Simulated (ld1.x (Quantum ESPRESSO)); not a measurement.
rubidium: PAW pseudisation with LDA (PZ), scalar-relativistic reference atom.

```json
{"Element": "rubidium (Rb)", "Generator": "ld1.x (Quantum ESPRESSO) 7.5", "Type": "PAW", "Functional": "LDA (PZ)", "Relativity": "scalar-relativistic", "Frozen core": "[Ar] 3d10", "Valence charge": "9", "Reference configuration": "4s2 4p6 4d0 5s0 5p0 (charge +1)", "Partial waves": "4s (bound): rcut 2.35, rcutus 2.65 bohr; 5s (bound, empty): rcut 2.35, rcutus 2.65 bohr; 4p (bound): rcut 3.20, rcutus 3.60 bohr; 5p (bound, empty): rcut 3.20, rcutus 3.60 bohr; 4d (bound, empty): rcut 4.00, rcutus 4.30 bohr; 4d channel at 3.05 Ry: rcut 4.00, rcutus 4.30 bohr", "Local potential": "all-electron potential smoothed inside 4.25 bohr (lloc = -1)", "Core correction": "a·sin(br)/r model core, default radius (ld1.x builds one for every PAW set, though the input has nlcc=.false.)", "Augmentation charge": "BESSEL, radius 2.50 bohr"}
```

Task: Estimate the cutoffs (Ry, on a coarse ladder) from which the occupation-weighted sum of valence levels, in a spherical-Bessel basis at the reference potential, stays within 10 and 1 mRy of its value at 400 Ry.

Result: 8 Ry and 10 Ry. The cutoffs count occupied waves only; the empty 5s level needs 12 Ry at the loose tolerance.

Task: What does a ghost test show?

Result: No extra level below or beside the all-electron valence levels (s, p, d, f tested).

Task: Is the overlap operator S = 1 + Σ q|β⟩⟨β| positive definite (Bessel basis up to 400 Ry)?

Result: Yes: its lowest eigenvalue is 0.05 (p channel).

Test run stopped at test 1 of 9 (negative rho).

Timing: the run behind this took 1.4 s (wall time) on one thread (processor not recorded).
